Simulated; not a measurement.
Species: adamantane-like cage (HGe)3(phenylGe)O6 (charge 0, multiplicity 1).

Method: CAM-B3LYP-D3(BJ)/def2-SVP // PBE0-D3(BJ)/def2-SVP run with an electronic-structure code.

Input:
```yaml
crystal:
  periodic: [false, false, false]
  atoms:
    - { symbol: Ge, position_ang: [-0.244135, -0.29065, -0.270934] }
    - { symbol: Ge, position_ang: [-0.290655, -2.431292, -2.431419] }
    - { symbol: Ge, position_ang: [-2.396566, -0.260385, -2.406659] }
    - { symbol: Ge, position_ang: [-2.408512, -2.41615, -0.274054] }
    - { symbol: O, position_ang: [0.658329, -1.379963, -1.36091] }
    - { symbol: O, position_ang: [-1.302816, 0.658561, -1.348584] }
    - { symbol: O, position_ang: [-1.312013, -1.374933, 0.659915] }
    - { symbol: O, position_ang: [-3.334797, -1.319554, -1.326969] }
    - { symbol: O, position_ang: [-1.369019, -3.363603, -1.364107] }
    - { symbol: O, position_ang: [-1.35548, -1.345274, -3.357909] }
    - { symbol: H, position_ang: [0.56584, -3.314778, -3.319849] }
    - { symbol: H, position_ang: [-3.273216, 0.626857, -3.271328] }
    - { symbol: H, position_ang: [-3.295494, -3.283802, 0.599928] }
    - { symbol: C, position_ang: [0.84049, 0.820093, 0.832989] }
    - { symbol: C, position_ang: [1.356003, 0.328442, 2.037952] }
    - { symbol: C, position_ang: [2.151881, 1.146137, 2.837099] }
    - { symbol: C, position_ang: [2.429811, 2.453493, 2.438203] }
    - { symbol: C, position_ang: [1.909867, 2.948876, 1.242833] }
    - { symbol: C, position_ang: [1.113452, 2.135276, 0.439521] }
    - { symbol: H, position_ang: [1.129725, -0.69222, 2.356783] }
    - { symbol: H, position_ang: [2.554736, 0.762248, 3.777265] }
    - { symbol: H, position_ang: [3.054107, 3.093129, 3.066873] }
    - { symbol: H, position_ang: [2.123141, 3.975366, 0.935566] }
    - { symbol: H, position_ang: [0.695222, 2.524023, -0.492407] }
basis:
  gaussian: { orbitals: def2-svp }
hamiltonian:
  xc: cam_b3lyp
  dispersion: d3bj
output:
  orbitals: { seedname: orb }
  forces: true
magnetization:
  spin_polarized: false
```

Output:

```
Functional definition: CAM-B3LYP
3305 factors; integrals over basis functions are off by at most 1.4e-3 eV
831 factors; integrals over basis functions are off by at most 6.6e-6 eV
mean field evaluation 1: about -244654.1715 eV, gradient 1.2e2 eV
mean field evaluation 2: about -244639.8145 eV, gradient 1.5e2 eV
mean field evaluation 4: about -244678.6839 eV, gradient 3.6e0 eV
mean field evaluation 8: about -244678.9807 eV, gradient 3.2e-1 eV
mean field evaluation 16: about -244678.9809 eV, gradient 2.1e-4 eV
mean field -244678.98094243 eV, -8991.7867002643 hartree, gradient 2.5e-5 eV, S^2 0.000000; 0 other end points of the search recorded, 0 dependent functions left out
reference -244678.98114561 eV, -8991.7867077311 hartree; 110, 110 occupied and 226, 226 virtual orbitals, 3305 factors
Total energy: -244679.88458479 eV, -8991.8199085085 hartree
Atom 0 at    -0.244135    -0.290650    -0.270934 Å, force     0.125421     0.112849     0.115440 eV/Å
Atom 1 at    -0.290655    -2.431292    -2.431419 Å, force     0.126183    -0.133916    -0.133635 eV/Å
Atom 2 at    -2.396566    -0.260385    -2.406659 Å, force    -0.128110     0.134533    -0.128466 eV/Å
Atom 3 at    -2.408512    -2.416150    -0.274054 Å, force    -0.130417    -0.130232     0.131008 eV/Å
Atom 4 at     0.658329    -1.379963    -1.360910 Å, force    -0.209984     0.001974    -0.000969 eV/Å
Atom 5 at    -1.302816     0.658561    -1.348584 Å, force    -0.007918    -0.211132     0.000171 eV/Å
Atom 6 at    -1.312013    -1.374933     0.659915 Å, force    -0.004639     0.005535    -0.211603 eV/Å
Atom 7 at    -3.334797    -1.319554    -1.326969 Å, force     0.218201    -0.004447    -0.002465 eV/Å
Atom 8 at    -1.369019    -3.363603    -1.364107 Å, force     0.003319     0.220947     0.001780 eV/Å
Atom 9 at    -1.355480    -1.345274    -3.357909 Å, force     0.002537    -0.000364     0.220751 eV/Å
Atom 10 at     0.565840    -3.314778    -3.319849 Å, force    -0.039122     0.041268     0.041008 eV/Å
Atom 11 at    -3.273216     0.626857    -3.271328 Å, force     0.040265    -0.039870     0.039656 eV/Å
Atom 12 at    -3.295494    -3.283802     0.599928 Å, force     0.040976     0.039890    -0.039713 eV/Å
Atom 13 at     0.840490     0.820093     0.832989 Å, force     0.003723    -0.001999     0.004648 eV/Å
Atom 14 at     1.356003     0.328442     2.037952 Å, force     0.015214     0.080653    -0.025284 eV/Å
Atom 15 at     2.151881     1.146137     2.837099 Å, force    -0.022567     0.012044    -0.047284 eV/Å
Atom 16 at     2.429811     2.453493     2.438203 Å, force    -0.035789    -0.032987    -0.033880 eV/Å
Atom 17 at     1.909867     2.948876     1.242833 Å, force    -0.012176    -0.051845     0.011000 eV/Å
Atom 18 at     1.113452     2.135276     0.439521 Å, force     0.024451    -0.033906     0.066763 eV/Å
Atom 19 at     1.129725    -0.692220     2.356783 Å, force     0.004440     0.024849    -0.008526 eV/Å
Atom 20 at     2.554736     0.762248     3.777265 Å, force    -0.007565     0.011331    -0.019808 eV/Å
Atom 21 at     3.054107     3.093129     3.066873 Å, force    -0.013629    -0.012891    -0.012826 eV/Å
Atom 22 at     2.123141     3.975366     0.935566 Å, force    -0.002950    -0.021920     0.009164 eV/Å
Atom 23 at     0.695222     2.524023    -0.492407 Å, force     0.010134    -0.010363     0.023069 eV/Å
Dipole moment:     0.194242     0.211628     0.210328 e Å
```

Cost: around 120 core-seconds (rough).
